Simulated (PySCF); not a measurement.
C5H7BO, SMILES C=C=C1OCB1C. Atoms are numbered in the order given.

```xyz
14

C      2.8216    -0.6815    -0.0244
C      1.6142    -0.1787    -0.0393
C      0.3672     0.2570    -0.0427
O     -0.0736     1.5756    -0.1936
C     -1.4940     1.2221    -0.0783
B     -1.0778    -0.3104     0.0941
C     -1.7746    -1.6853     0.2647
H      3.3166    -1.0195    -0.9442
H      3.3941    -0.7783     0.9072
H     -2.0484     1.5094    -0.9893
H     -1.9577     1.7292     0.7865
H     -2.5883    -1.6440     1.0089
H     -2.2610    -1.9486    -0.6946
H     -1.0846    -2.5020     0.5246
```

Geometry: B3LYP-D3(BJ)/def2-SVP. This is a generated structure with no PubChem entry under its InChIKey; it may be hypothetical.

Method: PySCF with PBE/def2-TZVP.

ESP charges are fitted to the potential on shells at 1.4 to 2.0 van der Waals radii. Atomic charges (e):

| atom | ESP fit | meta-Löwdin | Mulliken | IAO | Löwdin |
|---|---|---|---|---|---|
| C1 | -0.53 | -0.28 | -0.28 | -0.34 | -0.20 |
| C2 | 0.08 | 0.01 | 0.05 | 0.02 | -0.03 |
| C3 | 0.01 | 0.06 | ___ | 0.03 | -0.19 |
| O4 | -0.23 | -0.33 | ___ | -0.34 | 0.25 |
| C5 | -0.26 | -0.13 | ___ | -0.21 | -0.20 |
| B6 | 0.44 | 0.17 | ___ | 0.26 | -0.42 |
| C7 | -0.89 | -0.46 | -0.39 | -0.59 | -0.26 |
| H8 | 0.22 | 0.14 | ___ | 0.17 | 0.14 |
| H9 | 0.22 | 0.14 | ___ | 0.17 | 0.14 |
| H10 | 0.13 | 0.13 | 0.11 | 0.16 | 0.14 |
| H11 | 0.13 | 0.13 | 0.11 | 0.16 | 0.14 |
| H12 | 0.23 | 0.14 | 0.14 | 0.17 | 0.16 |
| H13 | 0.23 | 0.15 | 0.15 | 0.18 | 0.17 |
| H14 | 0.22 | 0.13 | 0.14 | 0.16 | 0.15 |

Task: Fill in the missing entries. (An estimate is asked for; the answer gives what the named calculation found.)

Result: 
- C3, Mulliken: 0.04
- O4, Mulliken: -0.22
- C5, Mulliken: -0.13
- B6, Mulliken: 0.01
- H8, Mulliken: 0.14
- H9, Mulliken: 0.14

Computed Mayer and Wiberg (Löwdin basis) orders of the bonds:
```csv
bond,Mayer,Wiberg
C1–C2,1.91,2.18
C2–C3,1.76,1.83
C3–O4,1.10,1.44
O4–C5,0.97,1.30
C3–B6,1.07,1.11
C5–B6,1.04,1.15
B6–C7,1.09,1.37
C1–H8,0.93,0.86
C1–H9,0.93,0.86
C5–H10,0.92,0.86
C5–H11,0.92,0.86
C7–H12,0.94,0.85
C7–H13,0.92,0.83
C7–H14,0.95,0.86
```
